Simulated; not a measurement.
## Nudged elastic band run: BClF$_{2}$H

Input file:

```yaml
crystal:
  periodic: [false, false, false]
  atoms:
    - { symbol: B, position_ang: [0.0, 0.003339, -0.056112] }
    - { symbol: Cl, position_ang: [0.0, -0.020214, 1.682451] }
    - { symbol: F, position_ang: [1.127954, 0.012834, -0.719519] }
    - { symbol: F, position_ang: [-1.127954, 0.012834, -0.719519] }
    - { symbol: H, position_ang: [0.0, -0.008794, 4.382699] }
magnetization:
  spin_polarized: true
  initial_magnetization: 1
basis:
  gaussian: { orbitals: def2-SVP }
hamiltonian:
  xc: lda
neb:
  order_check: false
  images: 5
  f_tol: 0.05
  max_iterations: 60
  final_atoms:
    - { symbol: B, position_ang: [0.0, 0.00370727, -0.16303562] }
    - { symbol: Cl, position_ang: [0.0, -0.0082953, 2.51212077] }
    - { symbol: F, position_ang: [1.133071, 0.01095576, -0.80920844] }
    - { symbol: F, position_ang: [-1.133071, 0.01095576, -0.80920844] }
    - { symbol: H, position_ang: [0.0, -0.01732449, 3.83933172] }
  initial_path:
    images:
      - { positions_ang: [[0.0, 0.003339, -0.056112], [0.0, -0.020214, 1.682451], [1.127954, 0.012834, -0.719519], [-1.127954, 0.012834, -0.719519], [0.0, -0.008794, 4.382699]] }
      - { positions_ang: [[0.0, 0.00390052, -0.0374034], [0.0, -0.01566732, 1.82496131], [1.13300267, 0.01143973, -0.69967141], [-1.13300267, 0.01143973, -0.69967141], [0.0, -0.01111367, 4.1817849]] }
      - { positions_ang: [[0.0, 0.00446203, -0.0186948], [0.0, -0.01112063, 1.96747162], [1.13805133, 0.01004547, -0.67982382], [-1.13805133, 0.01004547, -0.67982382], [0.0, -0.01343334, 3.9808708]] }
      - { positions_ang: [[0.0, 0.00502355, 1.381e-05], [0.0, -0.00657395, 2.10998193], [1.1431, 0.0086512, -0.65997622], [-1.1431, 0.0086512, -0.65997622], [0.0, -0.01575301, 3.77995671]] }
      - { positions_ang: [[0.0, 0.00458479, -0.054336], [0.0, -0.00714773, 2.24402821], [1.139757, 0.00941939, -0.7097203], [-1.139757, 0.00941939, -0.7097203], [0.0, -0.01627684, 3.79974838]] }
      - { positions_ang: [[0.0, 0.00414603, -0.10868581], [0.0, -0.00772152, 2.37807449], [1.136414, 0.01018757, -0.75946437], [-1.136414, 0.01018757, -0.75946437], [0.0, -0.01680066, 3.81954005]] }
      - { positions_ang: [[0.0, 0.00370727, -0.16303562], [0.0, -0.0082953, 2.51212077], [1.133071, 0.01095576, -0.80920844], [-1.133071, 0.01095576, -0.80920844], [0.0, -0.01732449, 3.83933172]] }
```

Launched with:

```bash
$ dft run input.yaml --threads 1 --pin off --max-ram 2048MiB --backend cpu --events-out ev --progress --plain --runs-dir out
```

Output, in part (warnings, iteration lines, the closing report on the highest movable image, with atoms numbered from 0):

```
NEB end point (image 0): max|allowed force component| = 4.160e-3 eV/Å (the criterion of neb.relax_end_points is 1.000e-2)
NEB end point (image 6): max|allowed force component| = 8.340e-3 eV/Å (the criterion of neb.relax_end_points is 1.000e-2)
NEB iter   1: max|band force component| = 2.142e0 eV/Å  barrier→ = 1.1468 eV  barrier← = 0.1065 eV  Δτ_max = 0.1910 Å  (188 SCF iters)
NEB iter   2: max|band force component| = 1.925e0 eV/Å  barrier→ = 1.0479 eV  barrier← = 0.0075 eV  Δτ_max = 0.1961 Å  (142 SCF iters)
NEB iter   3: max|band force component| = 5.994e0 eV/Å  barrier→ = 1.0477 eV  barrier← = 0.0074 eV  Δτ_max = 0.0996 Å  (140 SCF iters)
NEB iter   4: max|band force component| = 1.242e0 eV/Å  barrier→ = 1.0445 eV  barrier← = 0.0041 eV  Δτ_max = 0.1155 Å  (142 SCF iters)
NEB iter   5: max|band force component| = 1.081e0 eV/Å  barrier→ = 1.0440 eV  barrier← = 0.0036 eV  Δτ_max = 0.0779 Å  (139 SCF iters)
NEB iter   6: max|band force component| = 5.849e-1 eV/Å  barrier→ = 1.0443 eV  barrier← = 0.0039 eV  Δτ_max = 0.0299 Å  (132 SCF iters)
NEB iter   7: max|band force component| = 3.546e-1 eV/Å  barrier→ = 1.0443 eV  barrier← = 0.0039 eV  CI = image 5  Δτ_max = 0.0246 Å  (126 SCF iters)
NEB iter   8: max|band force component| = 1.547e-1 eV/Å  barrier→ = 1.0443 eV  barrier← = 0.0039 eV  CI = image 5  Δτ_max = 0.0435 Å  (117 SCF iters)
NEB iter   9: max|band force component| = 1.385e-1 eV/Å  barrier→ = 1.0442 eV  barrier← = 0.0038 eV  CI = image 5  Δτ_max = 0.0374 Å  (128 SCF iters)
NEB iter  10: max|band force component| = 1.948e-1 eV/Å  barrier→ = 1.0434 eV  barrier← = 0.0031 eV  CI = image 5  Δτ_max = 0.0188 Å  (129 SCF iters)
NEB iter  11: max|band force component| = 1.357e-1 eV/Å  barrier→ = 1.0420 eV  barrier← = 0.0017 eV  CI = image 5  Δτ_max = 0.0187 Å  (127 SCF iters)
NEB iter  12: max|band force component| = 2.484e-1 eV/Å  barrier→ = 1.0411 eV  barrier← = 0.0007 eV  CI = image 5  Δτ_max = 0.0094 Å  (129 SCF iters)
NEB iter  13: max|band force component| = 4.621e-1 eV/Å  barrier→ = 1.0407 eV  barrier← = 0.0004 eV  CI = image 5  Δτ_max = 0.0047 Å  (129 SCF iters)
NEB iter  14: max|band force component| = 2.067e-1 eV/Å  barrier→ = 1.0407 eV  barrier← = 0.0003 eV  CI = image 5  Δτ_max = 0.0094 Å  (128 SCF iters)
NEB iter  15: max|band force component| = 1.444e-1 eV/Å  barrier→ = 1.0405 eV  barrier← = 0.0002 eV  CI = image 5  Δτ_max = 0.0094 Å  (127 SCF iters)
NEB iter  16: max|band force component| = 1.417e-1 eV/Å  barrier→ = 1.0395 eV  barrier← = -0.0008 eV  CI = image 5  Δτ_max = 0.0093 Å  (130 SCF iters)
NEB iter  17: max|band force component| = 7.130e-2 eV/Å  barrier→ = 1.0385 eV  barrier← = -0.0019 eV  CI = image 5  Δτ_max = 0.0187 Å  (130 SCF iters)
NEB iter  18: max|band force component| = 7.851e-2 eV/Å  barrier→ = 1.0383 eV  barrier← = -0.0020 eV  CI = image 5  Δτ_max = 0.0094 Å  (130 SCF iters)
NEB iter  19: max|band force component| = 7.632e-2 eV/Å  barrier→ = 1.0383 eV  barrier← = -0.0021 eV  CI = image 5  Δτ_max = 0.0094 Å  (125 SCF iters)
NEB iter  20: max|band force component| = 9.340e-2 eV/Å  barrier→ = 1.0382 eV  barrier← = -0.0021 eV  CI = image 5  Δτ_max = 0.0187 Å  (126 SCF iters)
NEB iter  21: max|band force component| = 1.241e-1 eV/Å  barrier→ = 1.0380 eV  barrier← = -0.0023 eV  CI = image 5  Δτ_max = 0.0187 Å  (128 SCF iters)
NEB iter  22: max|band force component| = 1.516e-1 eV/Å  barrier→ = 1.0382 eV  barrier← = -0.0021 eV  CI = image 5  Δτ_max = 0.0187 Å  (130 SCF iters)
NEB iter  23: max|band force component| = 1.442e-1 eV/Å  barrier→ = 1.0384 eV  barrier← = -0.0019 eV  CI = image 5  Δτ_max = 0.0188 Å  (127 SCF iters)
NEB iter  24: max|band force component| = 1.820e-1 eV/Å  barrier→ = 1.0395 eV  barrier← = -0.0009 eV  CI = image 5  Δτ_max = 0.0094 Å  (127 SCF iters)
NEB iter  25: max|band force component| = 1.079e-1 eV/Å  barrier→ = 1.0394 eV  barrier← = -0.0009 eV  CI = image 5  Δτ_max = 0.0187 Å  (120 SCF iters)
NEB iter  26: max|band force component| = 6.646e-2 eV/Å  barrier→ = 1.0399 eV  barrier← = -0.0004 eV  CI = image 5  Δτ_max = 0.0375 Å  (126 SCF iters)
NEB iter  27: max|band force component| = 7.937e-2 eV/Å  barrier→ = 1.0383 eV  barrier← = -0.0020 eV  CI = image 5  Δτ_max = 0.0187 Å  (131 SCF iters)
NEB iter  28: max|band force component| = 8.930e-2 eV/Å  barrier→ = 1.0380 eV  barrier← = -0.0023 eV  CI = image 5  Δτ_max = 0.0188 Å  (125 SCF iters)
NEB iter  29: max|band force component| = 7.170e-2 eV/Å  barrier→ = 1.0392 eV  barrier← = -0.0012 eV  CI = image 5  Δτ_max = 0.0187 Å  (127 SCF iters)
NEB iter  30: max|band force component| = 6.812e-2 eV/Å  barrier→ = 1.0394 eV  barrier← = -0.0009 eV  CI = image 5  Δτ_max = 0.0188 Å  (129 SCF iters)
NEB iter  31: max|band force component| = 1.591e-1 eV/Å  barrier→ = 1.0392 eV  barrier← = -0.0011 eV  CI = image 5  Δτ_max = 0.0094 Å  (128 SCF iters)
NEB iter  32: max|band force component| = 5.063e-2 eV/Å  barrier→ = 1.0392 eV  barrier← = -0.0012 eV  CI = image 5  Δτ_max = 0.0187 Å  (124 SCF iters)
NEB iter  33: max|band force component| = 3.698e-2 eV/Å  barrier→ = 1.0401 eV  barrier← = -0.0003 eV  CI = image 5  Δτ_max = 0.0000 Å  (266 SCF iters)
Total energy: -18558.09274852 eV, -681.9973293809 hartree
Atom 0 at     0.000000     0.030912    -0.163784 Å, force    -0.000000     0.005144    -0.025990 eV/Å
Atom 1 at    -0.000000     0.004232     2.513865 Å, force     0.000000     0.013344     0.014141 eV/Å
Atom 2 at     1.132204    -0.003181    -0.810630 Å, force     0.005536    -0.004086     0.015420 eV/Å
Atom 3 at    -1.132204    -0.003181    -0.810630 Å, force    -0.005536    -0.004086     0.015420 eV/Å
Atom 4 at     0.000000    -0.028782     3.841179 Å, force    -0.000000    -0.010316    -0.018990 eV/Å
Dipole moment:     0.000000    -0.005667     0.258366 e Å
```

The forces met the threshold. The highest image is an end point: on this band no image between the ends rises above it. A vibrational analysis next to that end finds imaginary modes (139i cm⁻¹), so it isn't a minimum.

Final band (atoms are numbered from 1 in the order of the input):

```json
{"image": "0", "path coordinate (Å)": "0.00", "energy (kcal/mol)": "0.0", "B1–Cl2 (Å)": "1.74", "Cl2–H5 (Å)": "2.70"}
{"image": "1", "path coordinate (Å)": "0.41", "energy (kcal/mol)": "0.0", "B1–Cl2 (Å)": "1.74", "Cl2–H5 (Å)": "2.63"}
{"image": "2", "path coordinate (Å)": "0.82", "energy (kcal/mol)": "1.6", "B1–Cl2 (Å)": "1.75", "Cl2–H5 (Å)": "2.17"}
{"image": "3", "path coordinate (Å)": "1.22", "energy (kcal/mol)": "20.7", "B1–Cl2 (Å)": "2.09", "Cl2–H5 (Å)": "1.62"}
{"image": "4", "path coordinate (Å)": "1.63", "energy (kcal/mol)": "23.1", "B1–Cl2 (Å)": "2.59", "Cl2–H5 (Å)": "1.33"}
{"image": "5", "path coordinate (Å)": "2.03", "energy (kcal/mol)": "24.0", "B1–Cl2 (Å)": "2.68", "Cl2–H5 (Å)": "1.33"}
{"image": "6", "path coordinate (Å)": "2.07", "energy (kcal/mol)": "24.0", "B1–Cl2 (Å)": "2.68", "Cl2–H5 (Å)": "1.33"}
```

The run took 85 s on 1 thread of Intel(R) Xeon(R) 6975P-C (Granite Rapids), with other jobs on the host, peak memory 0.12 GiB.
